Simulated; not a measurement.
CH7BSi2 can be A, `[SiH3]B1C[SiH2]1`, or B, `C[SiH]1B[SiH2]1`.

Computed with an electronic-structure code on PBE0-D4/def2-TZVP structures; ΔE is electronic, products minus reactants. CBS: MP2 limit from def2 TZ/QZ plus the TZ coupled-cluster correction, frozen cores. Functionals use def2-TZVPP. B3LYP here is the variant with VWN-RPA as its local correlation; programs differ in this.

Question: Which is lower in electronic energy at CCSD(T)/CBS, and by how much? (Estimate.)

Answer: Computed: B, by 6.5 kcal/mol.

Question: Give E(B) − E(A) in kcal/mol with B2PLYP, r2SCAN-D4, HF/def2-TZVPP, MP2/def2-TZVPP, CCSD/def2-TZVPP, B3LYP-D4, LDA (SPW92). (Estimate.)

Answer: Computed: B2PLYP -6.2, r2SCAN-D4 -7.6, HF/def2-TZVPP -0.8, MP2/def2-TZVPP -7.2, CCSD/def2-TZVPP -5.4, B3LYP-D4 -6.3, LDA (SPW92) -9.4. None reverses the order clearly.

Question: Does the order hold for the free energy at 298.15 K (harmonic terms from PBE0-D4)? (Estimate.)

Answer: Computed: Yes: G(B) − G(A) = -4.2 kcal/mol.

Largest T1 diagnostic: 0.014.

In def2-TZVPP, CCSD(T) changes the Hartree–Fock value by −5.8 kcal/mol (the triples alone add −1.1 kcal/mol) and MP2 by −6.4 kcal/mol. Leaving LDA and LC-ωPBE aside and taking each functional with its dispersion term where it has one, the values, not all of them listed here, spread over 4.6 kcal/mol, from PBE-D4 to ωB97X-V. LDA lies −1.0 kcal/mol from PBE without D4.

Wall times of runs on species here (11 atoms): PBE-D4/def2-TZVPP single point (2 runs), 3.3 to 4.4 s each; r2SCAN-D4/def2-TZVPP single point (2 runs), 6.5 to 8 s each; wB97X-V/def2-TZVPP single point (2 runs), 11 to 14 s each; CCSD(T)/def2-TZVPP single point (2 runs), 7.1 to 9.5 min each. They ran on 2 threads of Arm Neoverse V1 or Arm Neoverse V2. The hosts were shared, so the times are rough. The program was a development build.
